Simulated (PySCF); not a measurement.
Symmetry of computed structures. Computed with PySCF 2.14.0, PBE0-D3(BJ)/def2-SVP geometry optimisation, gas phase, def2 core potentials past Kr. The symmetry is that of the one conformer found, every atom within 0.08 Å of its image; none is proved a minimum here.

(1) What symmetry has `[O+]#[C-]->[Ru+2]1234(<-[PH3])(<-[C-]#[O+])<-[cH]5[cH]->1[cH]->2[cH-]->3[cH]->45` ([RuCp(CO)2(PH3)]+)?

(2) `[F:1][c:2]1[cH:3][cH:4][cH:5][cH:6][c:7]1[SH:8]` with C6–C7–S8–H 180° (2-fluorothiophenol): symmetry, top, dipole?

(3) What symmetry has GeHMe2(NHEt), `[H][Ge]([CH3])([CH3])[NH]CC`?

## Answers

(1) Cs; near-prolate asymmetric top; symmetry number 1; 2 operations, which sort the 19 atoms into 12 sets; dipole about the centre of mass 3.80 D.

(2) Cs; asymmetric top; symmetry number 1; 2 operations, which sort the 13 atoms into 13 sets; dipole 1.13 D, in the ab plane, which is the mirror; A, B, C = 2894, 1552, 1010 MHz; heavy atoms equivalent by symmetry: none.

(3) C1; asymmetric top; symmetry number 1; this conformer is chiral (no improper operation); dipole 1.10 D; A, B, C = 4321, 1238, 1051 MHz.

Timing: 3 timed runs behind this (PBE0-D3(BJ)/def2-SVP geometry optimisation; inputs of 13 to 19 atoms) took 34 s to 10 min of wall time each, on one thread of Arm Neoverse V2 or Intel Xeon at 2.5 GHz. The hosts were shared with other jobs, which can slow a run.
